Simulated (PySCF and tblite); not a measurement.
Computed ¹H and ¹³C shifts (ppm) of 5 molecules with 6 carbons each, averaged over conformers at 298.15 K: GIAO PBE0/pcSseg-1 (IEF-PCM, chloroform) on GFN2-xTB geometries, unscaled, against TMS (¹H), TMS (¹³C) at the same level; H on other atoms than carbon is left out (PySCF, tblite).

P. ¹H: 6.49 (1H), 2.36 (3H), 2.30 (3H), 2.18 (3H) ¹³C: 204.6 (1C), 173.5 (1C), 127.2 (1C), 36.0 (1C), 31.7 (1C), 26.8 (1C)
Q. ¹H: 1.78 (1H), 1.33 (9H) ¹³C: 100.4 (1C), 74.4 (1C), 33.0 (3C), 28.1 (1C)
R. ¹H: 2.36 (4H), 1.94 (4H), 1.75 (2H) ¹³C: 221.1 (1C), 46.7 (2C), 32.9 (2C), 30.0 (1C)
S. ¹H: 4.48 (1H), 2.13 (2H), 1.97 (2H), 1.89 (2H), 1.46 (1H), 1.46 (2H), 1.44 (1H) ¹³C: 69.5 (1C), 41.9 (2C), 29.8 (1C), 29.3 (2C)
T. ¹H: 6.10 (2H), 2.16 (4H), 1.62 (4H) ¹³C: 136.1 (2C), 30.0 (2C), 26.6 (2C)

The molecules:
1. C₆H₁₀, SMILES C#CC(C)(C)C
2. cyclohexene, C6H10, SMILES C1=CCCCC1
3. C6H10O, SMILES CC(=O)C=C(C)C
4. C6H10O, SMILES O=C1CCCCC1
5. C₆H₁₁Br, SMILES BrC1CCCCC1

**Question.** Which spectrum belongs to which molecule?

**Answer.** P is 3; Q is 1; R is 4; S is 5; T is 2.

Assigned:
1. [CH:1]#[C:2][C:3]([CH3:4])([CH3:5])[CH3:6]: ¹³C: 100.4 (C2), 74.4 (C1), 33.0 (C4/C5/C6), 28.1 (C3) ppm.
2. [CH:1]1=[CH:2][CH2:3][CH2:4][CH2:5][CH2:6]1: ¹³C: 136.1 (C1/C2), 30.0 (C3/C6), 26.6 (C4/C5) ppm.
3. [CH3:1][C:2](=[O:3])[CH:4]=[C:5]([CH3:6])[CH3:7]: ¹³C: 204.6 (C2), 173.5 (C5), 127.2 (C4), 36.0 (C1), 31.7 (C6), 26.8 (C7) ppm.
4. [O:1]=[C:2]1[CH2:3][CH2:4][CH2:5][CH2:6][CH2:7]1: ¹³C: 221.1 (C2), 46.7 (C3/C7), 32.9 (C4/C6), 30.0 (C5) ppm.
5. [Br:1][CH:2]1[CH2:3][CH2:4][CH2:5][CH2:6][CH2:7]1: ¹³C: 69.5 (C2), 41.9 (C3/C7), 29.8 (C5), 29.3 (C4/C6) ppm.

Unscaled shifts at such levels can be off by 15 ppm or more for ¹³C and 0.8 ppm for ¹H.

For scale, the study of C#CC(C)(C)C took 44 s on 1 thread of Arm Neoverse V2, shared host (rough), launched as `OMP_NUM_THREADS=1 python ens_run.py task.json out`.
